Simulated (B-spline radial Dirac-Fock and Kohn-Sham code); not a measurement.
## X-ray emission lines of Cf⁵⁵⁺

System: Cf⁵⁵⁺, [Kr] 4d7.

Model: Dirac-Fock (average of configuration) total-energy differences with a finite nucleus, the Breit interaction including its frequency dependence, and self-energy and vacuum-polarisation corrections. Program: a B-spline atomic structure program. A line energy is the difference of two single-hole energies; the list is a selection of electric-dipole transitions between resolved j subshells. Correlation and solid-state effects are left out.

| line | energy (eV) | wavelength (Å) |
| --- | --- | --- |
| Kβ2' (K-N3) | 134125.2 | 0.092439 |
| Kβ2'' (K-N2) | 133718.0 | 0.092721 |
| Kβ1 (K-M3) | 129918.3 | 0.095432 |
| Kβ3 (K-M2) | 128659.1 | 0.096366 |
| Kα1 (K-L3) | 115036.8 | 0.10778 |
| Kα2 (K-L2) | 109832.0 | 0.11289 |
| Lγ3 (L1-N3) | 25202.8 | 0.49195 |
| Lγ2 (L1-N2) | 24795.6 | 0.50002 |
| Lγ5 (L2-N1) | 23696.9 | 0.52321 |
| Lβ3 (L1-M3) | 20995.9 | 0.59052 |
| Lβ4 (L1-M2) | 19736.8 | 0.62819 |
| Lβ6 (L3-N1) | 18492.2 | 0.67047 |
| Lη (L2-M1) | 18421.8 | 0.67303 |
| Lα1 (L3-M5) | 15739.6 | 0.78772 |
| Lℓ (L3-M1) | 13217.0 | 0.93806 |
| Mζ1 (M5-N3) | 3348.8 | 3.7023 |

Values without a named source are computed, but for edge energies of neutral atoms, which are taken from tables.
